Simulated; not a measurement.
Compare A (`FC1=CB1`) with its isomer B (`C#CBF`).

Computed with an electronic-structure code on PBE0-D4/def2-TZVP structures; ΔE is electronic, products minus reactants. CBS: MP2 limit from def2 TZ/QZ plus the TZ coupled-cluster correction, frozen cores. Functionals use def2-TZVPP. B3LYP here is the variant with VWN-RPA as its local correlation; programs differ in this.

A:

Z-matrix (Å, degrees):
```
C
C 1 1.334
B 1 1.457 2 64.3
F 1 1.311 2 138.8 3 -180.0
H 2 1.081 1 143.1 3 180.0
H 3 1.181 1 155.7 2 -180.0
```

B:

```xyz
6

C     0.559   -1.052    1.070
C     0.154   -0.258    0.258
B    -0.424    0.734   -0.738
F     0.377    1.340   -1.595
H     0.925   -1.754    1.784
H    -1.591    0.990   -0.778
```

Q: Which isomer does CCSD(T)/CBS put lower? Give the gap. (Best estimate.)

A: The calculation gave: B, by 183.7 kJ/mol.

Q: Give E(B) − E(A) in kJ/mol with PBE-D4, CCSD(T)/def2-SVP, B2PLYP, r2SCAN-D4, BLYP-D4, ωB97M-V, B3LYP-D4. (Best estimate.)

A: The calculation gave: PBE-D4 -145.1, CCSD(T)/def2-SVP -180.4, B2PLYP -183.1, r2SCAN-D4 -155.5, BLYP-D4 -178.6, ωB97M-V -162.1, B3LYP-D4 -173.6. None reverses the order clearly.

Q: Does the order hold for the free energy at 298.15 K (harmonic terms from PBE0-D4)? (An estimate is asked.)

A: Computed: Yes: G(B) − G(A) = -188.5 kJ/mol.

Largest T1 diagnostic: 0.015.

At CCSD(T), def2-SVP lies +3.3 kJ/mol from the extrapolated value and def2-TZVPP −0.6 kJ/mol. From BLYP to BHLYP (50 % exact exchange), in def2-TZVPP and without D4, E(B) − E(A) moves by +5.6 kJ/mol.

Wall-clock times of runs on species here (6 atoms): BLYP-D4/def2-TZVPP single point (2 runs), 0.55 to 1.1 s each; PBE0-D4/def2-TZVPP single point (2 runs), 0.7 to 1.3 s each; wB97M-V/def2-TZVPP single point (2 runs), 2.2 to 4.1 s each; PBE0-D4/def2-TZVP vibrational analysis (2 runs), 20 to 37 s each. They ran on 2 threads of AMD EPYC 9R45 (where recorded). Some hosts were shared, so the times are rough. The program was a development build.
